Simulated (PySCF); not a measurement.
Ga2(mu-F)2(H)4 (F2Ga2H4), SMILES [F][GaH2].[GaH2][F] (of the two monomers; the molecule is their bridged dimer), neutral, multiplicity 1. Atoms are numbered in the order given.

```xyz
8

Ga     0.0000     0.0000     1.5097
Ga     0.0000     0.0000    -1.5097
F      0.0000    -1.2413     0.0000
H      1.4386     0.0000     2.1032
H     -1.4386     0.0000     2.1032
F      0.0000     1.2413     0.0000
H      1.4386     0.0000    -2.1032
H     -1.4386     0.0000    -2.1032
```

Geometry: B3LYP-D3(BJ)/def2-SVP. The isomer is the one that the SMILES or the coordinates give; other isomers of the formula were not compared.

Level of theory: B3LYP/def2-TZVP run with PySCF.

Symmetry labels are those of the subgroup D2h that the program uses (full group D2h).

**Question.** List the valence orbital energies around the gap with their symmetry. (Estimate from the structure and the level; the computed values follow.)

**Answer.** 
```csv
orbital,symmetry,energy (eV)
HOMO−7,B3g,-12.59
HOMO−6,B3u,-12.19
HOMO−5,B1g,-11.44
HOMO−4,B2u,-11.19
HOMO−3,Ag,-11.06
HOMO−2,B1u,-10.16
HOMO−1,B2g,-8.87
HOMO,B3u,-8.59
LUMO,B2u,-1.09
LUMO+1,Ag,0.00
LUMO+2,B3g,0.05
LUMO+3,Ag,0.47
```
